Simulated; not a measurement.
Results of a calculation; reference values are marked as such.
All-electron atom: C II in 1s1 2s2 2p1 3s1 (not the ground configuration). Code: a radial shooting solver on a logarithmic mesh with Libxc functionals. Model: scalar-relativistic Kohn-Sham, BP86, spin-unpolarised, spherical densities, point nucleus.

Radial electron density D(r) = 4 pi r^2 rho(r):

```
   r/bohr * D(r) (the largest magnitude, 3.57, reaches the edge; | marks zero)
    0.015 |  *
  0.01692 |   *
  0.01907 |   *
   0.0215 |    *
  0.02405 |      *
  0.02712 |       *
  0.03058 |         *
   0.0342 |           *
  0.03856 |             *
  0.04348 |                *
  0.04863 |                   *
  0.05483 |                      *
  0.06182 |                          *
   0.0697 |                               *
  0.07796 |                                   *
   0.0879 |                                       *
  0.09911 |                                           *
   0.1109 |                                               *
    0.125 |                                                   *
   0.1409 |                                                     *
   0.1576 |                                                      *
   0.1777 |                                                      *
   0.2004 |                                                    *
   0.2259 |                                                *
   0.2527 |                                            *
   0.2849 |                                      *
   0.3213 |                                *
   0.3593 |                           *
   0.4051 |                       *
   0.4568 |                     *
   0.5109 |                     *
   0.5761 |                        *
   0.6495 |                            *
   0.7323 |                                 *
   0.8191 |                                     *
   0.9236 |                                       *
    1.041 |                                       *
    1.165 |                                    *
    1.313 |                               *
    1.481 |                        *
    1.656 |                  *
    1.867 |            *
    2.105 |        *
    2.374 |     *
    2.655 |     *
    2.994 |    *
    3.375 |    *
    3.775 |    *
    4.257 |   *
    4.799 |  *
    5.368 | *
    6.053 |*
    6.824 |*
    7.694 *
    8.606 *
    9.704 *
    10.94 *
```

D(r) has 3 maxima, at r = 0.163, 0.977, 3.14 bohr, and minima at 0.475, 2.99 bohr, inside which lie 1.07, 4.22 electrons.

Cost: the run behind this took 0.09 s (wall time) on one thread of Arm Neoverse N1. The host was shared with other jobs, which can slow a run.
